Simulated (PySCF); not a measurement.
C6H18OSi2, SMILES [Si](C)(O[Si](C)(C)C)(C)C.

The structure is a stationary point at B3LYP-D3(BJ)/def2-SVP. One conformer was computed; it need not be the lowest.

Level of theory: TDA-LC-ωPBE/def2-SVP run with PySCF 2.14.0.

Vertical excitations. The molecule is in vacuum. State labels are in the subgroup C2.

Task: Estimate the UV-visible absorptions. (An estimate is asked for; the answer gives what the named calculation found.)

Result: 
```
state  symmetry  energy (eV)  λ (nm)      f                                                main pairs
-----  --------  -----------  ------  -----  --------------------------------------------------------
S1            B         8.96     138  0.042                          HOMO→LUMO+1 43 %, HOMO→LUMO 36 %
S2            A         9.17     135  0.039                      HOMO−1→LUMO+1 47 %, HOMO−1→LUMO 32 %
S3            B         9.30     133  0.108       HOMO→LUMO 46 %, HOMO→LUMO+1 32 %, HOMO−3→LUMO+2 8 %
S4            A         9.46     131  0.136  HOMO−1→LUMO 43 %, HOMO−1→LUMO+1 26 %, HOMO−2→LUMO+2 12 %
S5            A         9.62     129  0.011                        HOMO−3→LUMO 44 %, HOMO→LUMO+2 30 %
S6            B         9.67     128  0.048                      HOMO−2→LUMO 40 %, HOMO−1→LUMO+2 34 %
T1            B         8.48     146      0                          HOMO→LUMO+1 56 %, HOMO→LUMO 18 %
T2            A         8.67     143      0                      HOMO−1→LUMO+1 59 %, HOMO−1→LUMO 14 %
```
Triplets are in the Tamm–Dancoff approximation.
Roots above 8.7 eV, the ΔSCF ionisation energy, lie in the ionisation continuum and depend on the basis.
